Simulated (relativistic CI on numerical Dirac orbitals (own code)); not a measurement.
## Sensitivity of the levels of Sg39+ to α and to the nuclear radius

These numbers are calculated, not measured: Dirac-Coulomb-Breit CI, orbitals from a KLI potential per configuration, derivatives by finite differences, unscaled Slater integrals, QED left out (own radial code, finite nucleus).

Configurations in the expansion (outside the closed core [Kr] 4d10 4f14): 5s2 5p5, 5s 5p6, 5s2 5p4 5d, 5s2 5p4 5f, 5s 5p5 5d, 5s 5p5 5f. Double excitations out of closed p, d and f shells are left out; levels of such configurations are missing from the list, as are those of other unlisted configurations, and high levels can miss mixing partners.

With x = (α/α₀)² − 1 an excitation energy changes as ω = ω₀ + qx; K = 2q/ω₀ is the relative enhancement. Terms are leading LS components, so labels can repeat. The field-shift factor is F = δν/δ⟨r²⟩ for the transition from the lowest level.

Lowest level 5s2 5p5 2P°_3/2.

```tsv
Level	ω₀ (cm⁻¹)	q (cm⁻¹)	K	F (GHz/fm²)
5s2 5p4 5d 4D_3/2	1164300	72290	0.124	159
5s2 5p4 5d 4D_5/2	1184810	80850	0.136	159
5s2 5p4 5d 4P_1/2	1188737	82410	0.139	115
5s2 5p4 5d 2F_7/2	1196856	73560	0.123	155
5s2 5p4 5d 2D_3/2	1254839	78790	0.126	161
5s2 5p4 5d 2F_7/2	1414171	325400	0.46	212
5s2 5p4 5d 4F_9/2	1419470	324600	0.457	210
5s2 5p5 2P°_1/2	1439947	2.339e+06	3.25	-3060
5s2 5p4 5d 2P_1/2	1452973	351000	0.483	18.3
5s2 5p4 5d 2D_5/2	1509331	326200	0.432	224
5s2 5p4 5d 2P_3/2	1554034	336300	0.433	204
5s2 5p4 5d 2D_5/2	1580163	341000	0.432	186
5s 5p6 2S_1/2	2300165	2.53e+06	2.2	-15100
```

At this charge energies of transitions that change n are usually good to better than 1 %, and those within a shell (Δn = 0) to a few per cent.
